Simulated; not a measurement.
Computed order of ionisation of livermorium. At each step one electron was removed from each of the four highest sub-shells of the ion before, moves of one valence electron (up to charge 6) and the configuration listed by NIST were tried, and the lowest configuration was kept. Method: scalar-relativistic Kohn-Sham, LDA (Slater exchange, Perdew-Wang correlation), spin-polarised, spherical densities, finite nucleus; Fermi nuclear charge, rms radius of each element as measured or else 0.836 A^(1/3) + 0.57 fm; computed with a radial shooting solver on a logarithmic mesh with Libxc functionals. Open shells are filled with parallel spins first.

| species | lowest configuration found | margin to the next tried (eV) | IE (eV) |
|---|---|---|---|
| Lv | [Rn] 5f14 6d10 7s2 7p4 | 16.672 | 8.038 |
| Lv+ | [Rn] 5f14 6d10 7s2 7p3 | 17.621 | 16.659 |
| Lv2+ | [Rn] 5f14 6d10 7s2 7p2 | 16.878 | 24.507 |
| Lv3+ | [Rn] 5f14 6d10 7s2 7p1 | 18.284 | 32.718 |
| Lv4+ | [Rn] 5f14 6d10 7s2 | 19.944 | 63.044 |
| Lv5+ | [Rn] 5f14 6d10 7s1 | 7.983 | 75.507 |
| Lv6+ | [Rn] 5f14 6d10 | 8.584 | 98.074 |
| Lv7+ | [Rn] 5f14 6d9 | 71.026 | 113.94 |
| Lv8+ | [Rn] 5f14 6d8 | 72.309 | 130.23 |
| Lv9+ | [Rn] 5f14 6d7 | 73.641 | 146.89 |
| Lv10+ | [Rn] 5f14 6d6 | 75.030 | 163.86 |
| Lv11+ | [Rn] 5f14 6d5 | 76.487 | 185.77 |
| Lv12+ | [Rn] 5f14 6d4 | 73.305 | 203.93 |
| Lv13+ | [Rn] 5f14 6d3 | 75.296 | 222.38 |

Open shells are spherical and high-spin; term and fine-structure splittings are not resolved. Spin-orbit splitting is averaged out at the scalar-relativistic level.

Run times: 15 timed runs behind this took 0.36 to 4 s of wall time each (median 0.39 s), on one thread (processor not recorded).
